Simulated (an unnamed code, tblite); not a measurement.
Cost and result up the ladder for [FeCp(CO)2(N2)]+ (C7H5FeN2O2⁺) (17 atoms). The state is a singlet with charge 1. Geometry: PBE-D4/def2-SVP.

```xyz
17

Fe   -0.568    0.017    0.043
C     1.158    1.154   -0.421
C     1.080    0.031   -1.313
C     1.089   -1.172   -0.546
C     1.180   -0.799    0.847
C     1.235    0.631    0.917
H     1.179    2.212   -0.709
H     0.984    0.089   -2.406
H     1.044   -2.194   -0.943
H     1.225   -1.486    1.702
H     1.322    1.223    1.838
C    -1.398    1.156    1.152
O    -1.901    1.886    1.883
C    -1.512   -1.400    0.614
O    -2.086   -2.318    0.998
N    -1.688    0.375   -1.388
N    -2.343    0.593   -2.271
```

The unnamed code on 2 threads of AMD EPYC 7R13 on a shared host and a share (18 GiB) of an NVIDIA H100 80GB HBM3; xTB runs through tblite. Times are rough, summed over both states, and most runs start from the orbitals of an earlier one. PBE0-D4/def2-TZVP serves as the yardstick here, not as an exact answer. The other state is a doublet.

The xTB rows come from tblite. LC-ωPBE has ω = 0.4 bohr⁻¹. Single mean-field runs in def2-TZVP are fitted with def2-universal-jkfit.

Run but left out: PBE-QIDH/def2-TZVP (charge +2 doublet: ⟨S²⟩ 1.08, where a pure state has 0.75).

Raw xTB energies of ions are shifted by several eV.

| level | functions | wall time | vertical IE (eV) | difference from PBE0-D4/def2-TZVP (eV) |
| --- | --- | --- | --- | --- |
| GFN2-xTB | 58 | – | 18.28 | 4.86 |
| GFN1-xTB | 63 | – | 19.50 | 6.07 |
| LC-ωPBE/def2-TZVP | 416 | 8.4 s | 13.53 | 0.11 |
| PBE-D4/def2-TZVP (with forces) | 416 | 8.6 s | 13.65 | 0.22 |
| r2SCAN-D4/def2-TZVP | 416 | 9.1 s | 13.57 | 0.14 |
| r2SCANh-D4/def2-TZVP | 416 | 9.9 s | 13.48 | 0.06 |
| PBE0-D4/def2-TZVP (with forces) | 416 | 13 s | 13.43 | 0.00 |
